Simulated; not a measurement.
Consider the ligand exchange at the Si–S bond: `[OH][GeH]([F])[S][SiH3]` + `C#CO` → `C#CO[SiH3]` + `[OH][GeH]([F])[SH]`.

Calculated with an electronic-structure code (gas phase, PBE0-D4/def2-TZVP geometries, no zero-point term in ΔE). CCSD(T)/CBS adds triple-zeta CCSD(T) − MP2 to the extrapolated MP2 energy (def2 sets, frozen cores). This one scheme is used for every species. DFT in def2-TZVPP. B3LYP here is the variant with VWN-RPA as its local correlation; programs differ in this. For Ge outer-core shells are correlated without core-valence functions, which leaves a few kJ/mol of doubt a bond. Scalar relativity is left out up to krypton. One conformer a species, not always the lowest.

| level | ΔE (kJ/mol) |
| --- | --- |
| PBE-D4 | -15.8 |
| r2SCAN-D4 | -24.4 |
| B3LYP-D4 | -30.5 |
| B2PLYP | -35.4 |
| SCS-MP2/def2-TZVPP | -35.3 |
| MP2/def2-QZVPP | -28.4 |
| SCS-MP2/def2-QZVPP | -34.0 |
| HF/CBS(def2) | -48.6 |

**Question.** What does CCSD(T)/CBS give? (Estimate.)

**Answer.** The program gave: -27.1 kJ/mol. The listed levels differ from it by 11.3, 2.7, -3.4, -8.3, -8.2, -1.3, -6.9, -21.5 kJ/mol.

Largest T1 diagnostic among the species: 0.013.

In def2-TZVPP, CCSD(T) changes the Hartree–Fock value by +15.8 kJ/mol (the triples alone add +2.9 kJ/mol) and MP2 changes it by +16.7 kJ/mol. The D4 term adds +6.8 kJ/mol with B3LYP and +3.6 kJ/mol with PBE0; it sums over pairs of atoms, weighted by their polarisabilities, and B3LYP, whose exchange is more repulsive, gets the larger term.

CCSD(T)/CBS has its own doubt, a few kJ/mol and more with outer-core shells, so smaller differences from it don't rank the levels.

Wall times of runs on species here (5 to 10 atoms): PBE-D4/def2-TZVPP single point (4 runs), 0.5 to 3.4 s each; r2SCAN-D4/def2-TZVPP single point (4 runs), 1 to 7 s each; MP2/def2-QZVPP single point (3 runs), 13 to 34 s each; CCSD(T)/def2-TZVPP single point (4 runs), 2.7 s to 5.7 min each. They ran on 2 to 4 threads of Arm Neoverse V1 or Arm Neoverse V2. The hosts were shared, so the times are rough. The program was a development build.
